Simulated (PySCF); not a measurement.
## Polarisability and C₆ of At (astatine, neutral)

[Xe] 4f14 5d10 6s2 6p4 7s1, high-spin 4P determinant (an excited configuration). All numbers are calculated (PySCF 2.14, a scalar-relativistic core potential, in aug-cc-pVQZ-PP with one added diffuse shell each of s, p, d, f, g type with ECP60MDF (8s8p6d4f3g, 117 functions)). Coupled (time-dependent) response in atomic units; α is the mean over directions.

| method | mean α (bohr³) | α xx, yy, zz | C₆ (like pair) | S(−4) |
| --- | --- | --- | --- | --- |
| r2SCANh | 439.2 | 474.3, 369.1, 474.3 | 8651 | 145200 |

S(−4) is the Cauchy moment in α(ω) = α(0) + S(−4) ω² + …

Spin-orbit coupling is absent.

α(iu) at r2SCANh:

| u (hartree) | α(iu) (bohr³) |
| --- | --- |
| 0 | 439.2 |
| 0.0500 | 246.1 |
| 0.100 | 116.6 |
| 0.200 | 49.11 |
| 0.300 | 30.97 |
| 0.500 | 17.54 |
| 0.750 | 10.74 |
| 1.00 | 7.388 |
| 1.50 | 4.268 |
| 2.00 | 2.864 |
| 3.00 | 1.598 |
| 5.00 | 0.7145 |

The components differ because the open shell of this determinant is not spherical; for a pure term their mean is the scalar polarisability.

Energies and moments cover only the electrons outside the core potential. Spin-orbit coupling is strong in this species (close to jj coupling), so the high-spin LS determinant is a model state, not a physical level. The outer electron is Rydberg-like, and this basis confines it to a smaller radius and binds it less than a complete one would.
